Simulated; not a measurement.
Reaction (formal exchange of groups at the Si–N bond): `N[Si](N)(O)Cl` + `CC` → `CC[Si](N)(O)Cl` + NH₃

Isolated molecules relaxed with PBE0-D4/def2-TZVP; ΔE leaves out vibrations. CCSD(T)/CBS is the MP2 limit (def2-TZVPP, def2-QZVPP) plus CCSD(T) − MP2 in def2-TZVPP, frozen cores. This one scheme is used for every species. Functionals use def2-TZVPP. Each species was taken in one conformer, which may not be the lowest.

| level | ΔE (eV) |
| --- | --- |
| B97M-V | 0.77 |
| PBE | 0.71 |
| r2SCAN | 0.77 |
| MP2/def2-TZVPP | 0.74 |

(1) What does CCSD(T)/CBS give? (An estimate is asked.)

Largest T1 diagnostic among the species: 0.010.

Answers

(1) Computed: +0.74 eV. The listed levels differ from it by 0.03, -0.03, 0.03, 0.00 eV.

Leaving LDA and LC-ωPBE aside and taking each functional with its dispersion term where it has one, the values, not all of them listed here, spread over 0.14 eV, from revPBE-D4 to BHLYP-D4. From BLYP to BHLYP (50 % exact exchange), in def2-TZVPP and without D4, ΔE moves by +0.07 eV.

CCSD(T)/CBS has its own doubt, a few kJ/mol and more with outer-core shells, so smaller differences from it don't rank the levels.

Wall times of runs on species here (4 to 14 atoms): revPBE-D4/def2-TZVPP single point (4 runs), 0.56 to 6.5 s each on 2 to 4 threads; CCSD(T)/def2-QZVPP single point (2 runs), 10 s to 4.8 min each on 2 threads. They ran on AMD EPYC 7R13 or AMD EPYC 9R45 (where recorded). Some hosts were shared, and the program was a development build.
